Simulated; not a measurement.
CH3AlF, SMILES `[CH3][Al-][F]` (lower singlet) (charge -1, multiplicity 1). This singlet lies 1.20 eV below the relaxed triplet at the level frozen-core SC-NEVPT2@CASSCF(2e,2o)/aug-cc-pVTZ.

Cartesian coordinates (Å):
```xyz
6

C     -0.6047    -0.0098    -0.0506
Al     1.2328    -0.8351    -0.4078
F      2.2303     0.3471     0.3700
H     -0.6547     1.0047    -0.4764
H     -1.4330    -0.5957    -0.4690
H     -0.7706     0.0887     1.0338
```
Charge -1, spin multiplicity 1.

The restricted HF start is unstable towards unrestricted orbitals.

**Question.** Give the natural occupations of the active orbitals, the CASSCF energy and the corrected energy for frozen-core SC-NEVPT2@CASSCF(2e,2o)/aug-cc-pVTZ // PBE0-D3(BJ)/def2-TZVPD run with an electronic-structure code.

**Answer.** 
```yaml
natural_occupations: 1.88, 0.12
CASSCF energy: -381.1145 Ha
corrected_energy: -381.6316 Ha
```
